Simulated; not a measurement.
Reaction (formal exchange of groups at the Si–H bond): `C#CC[SiH2]F` + `CC(Cl)CCCl` → `C#CC[SiH](F)Cl` + `CCC(C)Cl`

Program: an electronic-structure code. Geometries: PBE0-D4/def2-TZVP. ΔE: electronic, gas phase. CBS: MP2 limit from def2 TZ/QZ plus the TZ coupled-cluster correction, frozen cores. DFT in def2-TZVPP. B3LYP here is the variant with VWN-RPA as its local correlation; programs differ in this. One conformer a species, not always the lowest.

```tsv
level	ΔE (eV)
ωB97M-V	-1.75
B2PLYP	-1.72
PBE	-1.68
PBE0	-1.72
B3LYP	-1.70
HF/def2-QZVPP	-1.73
HF/CBS(def2)	-1.73
CCSD/CBS(def2)	-1.74
```

What does CCSD(T)/CBS give? (Estimate.)

The program gave: -1.73 eV. The listed levels differ from it by -0.02, 0.01, 0.05, 0.01, 0.03, 0.00, 0.00, -0.01 eV.

Largest T1 diagnostic among the species: 0.012.

From PBE to PBE0 (25 % exact exchange), in def2-TZVPP and without D4, ΔE moves by −0.04 eV.

CCSD(T)/CBS has its own doubt, a few kJ/mol and more with outer-core shells, so smaller differences from it don't rank the levels.

Wall times of runs on species here: PBE0-D4/def2-TZVP vibrational analysis (3 runs), 1.8 to 3.1 min each. They ran on 2 to 4 threads of AMD EPYC 7R13 or Arm Neoverse V2 (where recorded), plus one NVIDIA H100 GPU for one of the runs. Some shared hosts and GPUs; development build.
